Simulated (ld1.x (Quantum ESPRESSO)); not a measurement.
## PW91 PAW dataset for phosphorus, non-relativistic all-electron reference.

| Property | Result |
| --- | --- |
| Element | P (Z = 15) |
| Generator | ld1.x (Quantum ESPRESSO) 7.5 |
| Type | PAW |
| Functional | PW91 |
| Relativity | non-relativistic |
| Frozen core | [Ne] |
| Valence charge | 5 |
| Reference configuration | 3s2 3p2.5 (charge +0.5) |
| Partial waves | 3s (bound): rcut 1.25, rcutus 1.40 bohr; 3s channel at 1.85 Ry: rcut 1.25, rcutus 1.40 bohr; 3p (bound): rcut 1.15, rcutus 1.45 bohr; 3p channel at -0.3 Ry: rcut 1.15, rcutus 1.45 bohr |
| Local potential | all-electron potential smoothed inside 1.35 bohr (lloc = -1) |
| Core correction | Bessel-smoothed model core, default radius (core density twice the valence density) |
| Augmentation charge | PSQ, inside the norm-conserving radii |

All-electron outer shells of the reference configuration (PW91, non-relativistic, ld1.x):

```csv
shell,level (eV),outermost node (bohr),outermost maximum (bohr)
3s,-18.40,0.66,1.56
3p,-9.72,0.64,1.79
```

Question: Does the generator finish with these settings?

Answer: Yes, a potential is produced and its reference levels are reproduced.

Question: Estimate the cutoffs (Ry, on a coarse ladder) from which the occupation-weighted sum of valence levels, in a spherical-Bessel basis at the reference potential, stays within 10 and 1 mRy of its value at 400 Ry.

Answer: 18 Ry and 30 Ry.

Question: What does a ghost test show?

Answer: No extra level below or beside the all-electron valence levels (s, p, d, f tested).

Question: Is the overlap operator S = 1 + Σ q|β⟩⟨β| positive definite (Bessel basis up to 400 Ry)?

Answer: Yes: its lowest eigenvalue is 0.50 (s channel).

Question: Which valence shell sets the plane-wave cutoff?

Answer: 3s: its level needs 21 Ry to come within 1 mRy, against 12 Ry for 3p.

Question: Tests: 3s2 3p3; 3s2 3p2; 3s2 3p1; 3s2 3p0; 3s1 3p4; 3s2 3p3.3; 3s1 3p3. Which has the largest error in its energy relative to the reference configuration, and how large is it?

Answer: 3s2 3p0, with -33 meV (all-electron minus pseudo) on +55.04 eV.

The calculation behind this needed 0.83 s (wall time) on one thread (processor not recorded).
